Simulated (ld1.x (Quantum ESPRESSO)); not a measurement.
# Pseudopotential generation for Al (Z = 13): PAW, BLYP, non-relativistic.

Input for ld1.x (Quantum ESPRESSO) 7.5:

```
&input
   title='Al', zed=13., rel=0, dft='BLYP', iswitch=3,
   config='[Ne] 3s1.75 3p1.25',
   nld=2, rlderiv=2.60, eminld=-3.0, emaxld=5.0, deld=0.02
 /
 &inputp
   pseudotype=3, lpaw=.true., tm=.true., lloc=-2, rcloc=1.55,
   nlcc=.true., new_core_ps=.true., rcore=1.70,
   which_augfun='BG', rmatch_augfun=1.00,
   file_pseudopw='Al.UPF', file_wfcaegen='ae.wfc', file_wfcncgen='nc.wfc', file_beta='beta', file_chi='chi', file_wfcusgen='us.wfc'
 /
4
3S  1  0   1.75   0.00  1.25  1.75  0.0
3S  1  0   0.00   1.20  1.25  1.75  0.0
3P  2  1   1.25   0.00  1.75  2.40  0.0
3P  2  1   0.00   2.25  1.75  2.40  0.0
 &test
   configts(1)='3s1.75 3p1.25'
 /
```

Command:

```bash
ld1.x < Al.in > Al.out
```

Resulting log (shortened: banner, matrices, multipoles, cross overlaps and the repeated all-electron block are left out):

```
[... start of the log left out ...]
     [... 1 repeated lines left out ...]
     WARNING: using Bloechl style augmentation functions is not a good idea, as analytical overlap are not implemented in pwscf: use BESSEL or GAUSS instead.
     [... 1 repeated lines left out ...]
     WARNING: using Bloechl style augmentation functions is not a good idea, as analytical overlap are not implemented in pwscf: use BESSEL or GAUSS instead.
     [... 1 repeated lines left out ...]
     WARNING: using Bloechl style augmentation functions is not a good idea, as analytical overlap are not implemented in pwscf: use BESSEL or GAUSS instead.
     [... 1 repeated lines left out ...]
     WARNING: using Bloechl style augmentation functions is not a good idea, as analytical overlap are not implemented in pwscf: use BESSEL or GAUSS instead.
     [... 1 repeated lines left out ...]
     WARNING: using Bloechl style augmentation functions is not a good idea, as analytical overlap are not implemented in pwscf: use BESSEL or GAUSS instead.
     [... 1 repeated lines left out ...]
     WARNING: using Bloechl style augmentation functions is not a good idea, as analytical overlap are not implemented in pwscf: use BESSEL or GAUSS instead.
     [... 1 repeated lines left out ...]
     WARNING: using Bloechl style augmentation functions is not a good idea, as analytical overlap are not implemented in pwscf: use BESSEL or GAUSS instead.
     [... 1 repeated lines left out ...]
     WARNING: using Bloechl style augmentation functions is not a good idea, as analytical overlap are not implemented in pwscf: use BESSEL or GAUSS instead.
     [... 1 repeated lines left out ...]
     WARNING: using Bloechl style augmentation functions is not a good idea, as analytical overlap are not implemented in pwscf: use BESSEL or GAUSS instead.
     [... 1 repeated lines left out ...]
     WARNING: using Bloechl style augmentation functions is not a good idea, as analytical overlap are not implemented in pwscf: use BESSEL or GAUSS instead.
     [... 1 repeated lines left out ...]
     WARNING: using Bloechl style augmentation functions is not a good idea, as analytical overlap are not implemented in pwscf: use BESSEL or GAUSS instead.
     [... 1 repeated lines left out ...]
     WARNING: using Bloechl style augmentation functions is not a good idea, as analytical overlap are not implemented in pwscf: use BESSEL or GAUSS instead.
     [... 1 repeated lines left out ...]
     WARNING: using Bloechl style augmentation functions is not a good idea, as analytical overlap are not implemented in pwscf: use BESSEL or GAUSS instead.
     [... 1 repeated lines left out ...]
     WARNING: using Bloechl style augmentation functions is not a good idea, as analytical overlap are not implemented in pwscf: use BESSEL or GAUSS instead.
     Gaussians generated with zeta:    27.562500

 %%%%%%%%%%%%%%%%%%%%%%%%%%%%%%%%%%%%%%%%%%%%%%%%%%%%%%%%%%%%%%%%%%%%%%%%%%%%%%
     Error in routine new_paw_hamiltonian (1):
     negative rho
 %%%%%%%%%%%%%%%%%%%%%%%%%%%%%%%%%%%%%%%%%%%%%%%%%%%%%%%%%%%%%%%%%%%%%%%%%%%%%%

     stopping ...
```

The run stopped because the spherical valence density built from the smooth waves and the augmentation charge turned negative at some radius.

The run took about 0.3 s on one core of a shared server CPU.
